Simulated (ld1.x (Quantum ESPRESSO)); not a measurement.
PBEsol PAW dataset for gallium, scalar-relativistic all-electron reference.

| Item | Value |
| --- | --- |
| Element | Ga |
| Generator | ld1.x (Quantum ESPRESSO) 7.5 |
| Type | PAW |
| Functional | PBEsol |
| Relativity | scalar-relativistic |
| Frozen core | [Ne] 3s2 |
| Valence charge | 19 |
| Reference configuration | 3p6 3d10 4s1.75 4p1.25 |
| Partial waves | 4s (bound): rcut 1.10, rcutus 1.45 bohr; 4s channel at 1.15 Ry: rcut 1.10, rcutus 1.45 bohr; 3p (bound): rcut 1.05, rcutus 1.40 bohr; 4p (bound): rcut 1.05, rcutus 1.40 bohr; 3d (bound): rcut 0.80, rcutus 1.05 bohr; 3d channel at -0.5 Ry: rcut 0.80, rcutus 1.05 bohr; 4f channel at 0.15 Ry: rcut 1.25, rcutus 1.55 bohr; 4f channel at 0.65 Ry: rcut 1.25, rcutus 1.55 bohr |
| Local potential | all-electron potential smoothed inside 1.50 bohr (lloc = -1) |
| Core correction | Bessel-smoothed model core inside 0.90 bohr |
| Augmentation charge | PSQ, radius 0.75 bohr |

All-electron outer shells of the reference configuration (PBEsol, scalar-relativistic, ld1.x):

| shell | level (eV) | outermost node (bohr) | outermost maximum (bohr) |
| --- | --- | --- | --- |
| 2p | -1098.72 | – | 0.15 |
| 3s | -148.28 | 0.27 | 0.56 |
| 3p | -99.19 | 0.24 | 0.56 |
| 3d | -19.65 | – | 0.53 |
| 4s | -9.25 | 0.81 | 1.90 |
| 4p | -2.78 | 0.87 | 2.50 |

Task: Is a potential produced?

Result: No. ld1.x (Quantum ESPRESSO) 7.5 stopped with "new_paw_hamiltonian: negative rho": the pseudo-density turned negative during the self-consistent test, most likely because a state had been found with a wrong node count and its wave set to zero before. Before that it printed "Warning: n=1, l=0 expected 0 nodes, found 1".

Timing: the calculation behind this lasted 0.85 s of wall time on one thread (processor not recorded).
